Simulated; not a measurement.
Isolated molecules relaxed with PBE0-D4/def2-TZVP; ΔE leaves out vibrations. CCSD(T)/CBS adds triple-zeta CCSD(T) − MP2 to the extrapolated MP2 energy (def2 sets, frozen cores). This one scheme is used for every species. DFT in def2-TZVPP. B3LYP here is the variant with VWN-RPA as its local correlation; programs differ in this. Each species was taken in one conformer, which may not be the lowest.

Consider the substitution at a C–C bond: `OC#CC[SiH3]` + `O=CO` → `O=COC[SiH3]` + `C#CO`.

```tsv
level	ΔE (kcal/mol)	difference from CCSD(T)/CBS
PBE-D4	18.0	0.9
r2SCAN-D4	17.4	0.3
PBE0-D4	18.9	1.8
B3LYP-D4	16.6	-0.5
ωB97X-V	16.7	-0.4
ωB97M-V	17.2	0.1
B2PLYP	17.3	0.2
PBE	18.2	1.1
r2SCAN	17.5	0.4
PBE0	19.1	2.0
B3LYP	17.0	-0.1
HF/def2-TZVPP	17.2	0.1
MP2/def2-TZVPP	19.0	1.9
SCS-MP2/def2-TZVPP	17.8	0.7
CCSD/def2-TZVPP	17.3	0.2
CCSD(T)/def2-TZVPP	17.0	-0.1
HF/def2-QZVPP	17.1	0.0
MP2/def2-QZVPP	19.0	1.9
SCS-MP2/def2-QZVPP	17.9	0.8
HF/CBS(def2)	17.1	0.0
MP2/CBS(def2)	19.1	2.0
CCSD/CBS(def2)	17.4	0.3
CCSD(T)/CBS	17.1	0
```

Largest T1 diagnostic among the species: 0.016.

From PBE to PBE0 (25 % exact exchange), in def2-TZVPP and without D4, ΔE moves by +0.9 kcal/mol.

CCSD(T)/CBS has its own doubt, a few kJ/mol and more with outer-core shells, so smaller differences from it don't rank the levels.

Wall-clock times of runs on species here (5 to 11 atoms): PBE-D4/def2-TZVPP single point (4 runs), 0.5 to 2 s each; CCSD(T)/def2-QZVPP single point (2 runs), 33 s to 8 min each. They ran on 2 to 4 threads of various AMD EPYC and Arm Neoverse processors (where recorded). Some hosts were shared with other jobs. The program was a development build.
